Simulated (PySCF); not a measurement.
# Ionisation energy along the 2-electron series

Calculated with PySCF 2.14 and a two-component X2C-1e Hamiltonian (Gaussian nucleus, no Breit or QED terms), each ion in its own even-tempered basis scaled to its charge; GMP2 freezes nothing and drops the highest virtual spinors. Values in eV. NIST values: (m) measured, (s) semi-empirical, (t) theoretical.

```json
{"ion": "Hg(78+)", "configuration": "1s2", "GHF (screened spin-orbit)": "94379.3", "GMP2 (screened spin-orbit)": "94381.4", "NIST": "94124.7 ± 0.3 (t)"}
{"ion": "Tl(79+)", "configuration": "1s2", "GHF (screened spin-orbit)": "97047.6", "GMP2 (screened spin-orbit)": "97049.8", "NIST": "96783.2 ± 0.3 (t)"}
{"ion": "Bi(81+)", "configuration": "1s2", "GHF (screened spin-orbit)": "102538.6", "GMP2 (screened spin-orbit)": "102540.8", "NIST": "102251.8 ± 0.4 (t)"}
{"ion": "Po(82+)", "configuration": "1s2", "GHF (screened spin-orbit)": "105362.8", "GMP2 (screened spin-orbit)": "105365.1", "NIST": "105064.3 ± 0.4 (t)"}
{"ion": "At(83+)", "configuration": "1s2", "GHF (screened spin-orbit)": "108240.6", "GMP2 (screened spin-orbit)": "108242.9", "NIST": "107930 ± 0.4 (t)"}
```

**Question.** Fill in the row of Pb(80+).

**Answer.** configuration: 1s2; GHF (screened spin-orbit): 99767.2; GMP2 (screened spin-orbit): 99769.4; NIST: 99491.8 ± 0.3 (t).
